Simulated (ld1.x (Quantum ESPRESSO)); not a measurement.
Configuration tests for Po (Z = 84) (ultrasoft)

Po, ultrasoft, made with ld1.x (Quantum ESPRESSO) 7.5 (LDA (PZ), scalar-relativistic). Core [Xe] 4f14 5d10, reference 6s2 6p4. Waves: 6s (bound): rcut 1.70, rcutus 2.05 bohr; 6s channel at 1.9 Ry: rcut 1.70, rcutus 2.05 bohr; 6p (bound): rcut 1.70, rcutus 1.90 bohr; 6p channel at 0.85 Ry: rcut 1.70, rcutus 1.90 bohr. Local part: all-electron potential smoothed inside 1.70 bohr (lloc = -2). Core correction: Bessel-smoothed model core inside 1.60 bohr. Augmentation charge: built from norm-conserving waves at rcut, not smoothed further.

Energies are relative to the spin-unpolarised reference configuration 6s2 6p4; without spin polarisation the order of configurations can differ from experiment. Not all tests gave a result: test run stopped at test 5 of 9 (negative rho), 1 before it not solved. Left out of the table: 6s2 6p3 (solver errors, printed error -124 eV).

```csv
valence configuration,charge,ΔE all-electron (eV),error AE − PS (meV)
6s2 6p2,+2,26.717,-82
6s2 6p1,+3,52.592,-215
6s1 6p4,+1,21.676,-87
```

Levels in the configuration 6s1 6p4:

| level | all-electron (eV) | pseudo (eV) |
| --- | --- | --- |
| 6s | -26.353 | -26.446 |
| 6p | -13.951 | -13.982 |

Note: ghost state, extra bound levels that the all-electron valence spectrum of the same l lacks: d at -5.2 eV. A true bound ghost makes a file unfit for plane-wave use.

Time and hardware: the run behind this took 1.4 s (wall time) on one thread (processor not recorded).
